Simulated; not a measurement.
Input file for B(F)2(Cl)(OH2) (BClF2H2O), SMILES FB(F)Cl.O (of its parts, which are bonded in the computed structure), neutral, multiplicity 1, CAM-B3LYP/def2-SVPD. The structure is a stationary point at B3LYP-D3(BJ)/def2-SVP.

Input:
```yaml
crystal:
  periodic: [false, false, false]
  atoms:
    - {symbol: B, position_ang: [0.27606745, 0.21781039, 0.00000001]}
    - {symbol: F, position_ang: [0.80430507, 0.70465833, 1.14532556]}
    - {symbol: F, position_ang: [0.80430510, 0.70465833, -1.14532555]}
    - {symbol: Cl, position_ang: [-0.18701597, -1.52288791, -0.00000000]}
    - {symbol: O, position_ang: [-1.27164698, 1.09574072, -0.00000001]}
    - {symbol: H, position_ang: [-1.25269070, 1.67513333, -0.78026368]}
    - {symbol: H, position_ang: [-1.25269072, 1.67513334, 0.78026366]}
basis:
  gaussian:
    orbitals: def2-SVPD
hamiltonian:
  xc: {name: CAM-B3LYP}
```

Output:

```
WARN dft: RAYON_NUM_THREADS=1 ignored (pool sized by the plan → 1); use --threads N
Functional definition: CAM-B3LYP
integrals: 0.08 GiB planned
1118 factors; their error is unknown
integrals: 0.10 GiB planned
429 factors; integrals over basis functions are off by at most 2.9e-5 eV
mean field: 0.69 GiB planned
mean field evaluation 1: about -20701.2451 eV, gradient 5.3e1 eV
mean field evaluation 2: about -20700.0866 eV, gradient 6.2e1 eV
mean field evaluation 4: about -20705.7257 eV, gradient 1.0e0 eV
mean field evaluation 8: about -20705.8080 eV, gradient 1.6e-1 eV
mean field evaluation 16: about -20705.8081 eV, gradient 1.7e-5 eV
mean field -20705.80806851 eV, -760.9244116171 hartree, gradient 1.7e-5 eV, S^2 0.000000; 0 other end points of the search recorded, 0 dependent functions left out
reference -20705.80819268 eV, -760.9244161803 hartree; 25, 25 occupied and 107, 107 virtual orbitals, 1118 factors
Total energy: -20705.80819268 eV, -760.9244161803 hartree
```

The calculation finished and met its thresholds.

Cost: around 3 core-seconds (rough).
